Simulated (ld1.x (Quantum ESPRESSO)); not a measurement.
## Pseudopotential generation for calcium (Ca): ultrasoft, BLYP, non-relativistic.

calcium, ultrasoft, made with ld1.x (Quantum ESPRESSO) 7.5 (BLYP, non-relativistic). Core [Ar], reference 3d0 4s1.75 4p0.25. Waves: 4s (bound): rcut 2.40, rcutus 3.05 bohr; 4s channel at 0.65 Ry: rcut 2.40, rcutus 3.05 bohr; 4p (bound): rcut 2.85, rcutus 3.20 bohr; 4p channel at 0.4 Ry: rcut 2.85, rcutus 3.20 bohr; 3d (bound, empty): rcut 1.65, rcutus 1.85 bohr; 3d channel at 1.7 Ry: rcut 1.65, rcutus 1.85 bohr. Local part: all-electron potential smoothed inside 2.15 bohr (lloc = -1). Core correction: a·sin(br)/r model core, default radius (core density twice the valence density). Augmentation charge: built from norm-conserving waves at rcut, not smoothed further.

All-electron outer shells of the reference configuration (BLYP, non-relativistic, ld1.x):

```
shell  level (eV)  outermost node (bohr)  outermost maximum (bohr)
   3p      -28.15                   0.42                      1.04
   4s       -3.79                   1.44                      3.33
   3d       -2.23                      –                      1.26
   4p       -1.39                   1.63                      4.39
```

Question: Is a potential produced?

Answer: No. ld1.x (Quantum ESPRESSO) 7.5 stopped with "chargeps: negative rho": the pseudo-density turned negative during the self-consistent test, most likely because a state had been found with a wrong node count and its wave set to zero before. Before that it printed "Warning: n=1, l=0 expected 0 nodes, found 1".

The calculation behind this lasted 0.3 s of wall time on one thread (processor not recorded).
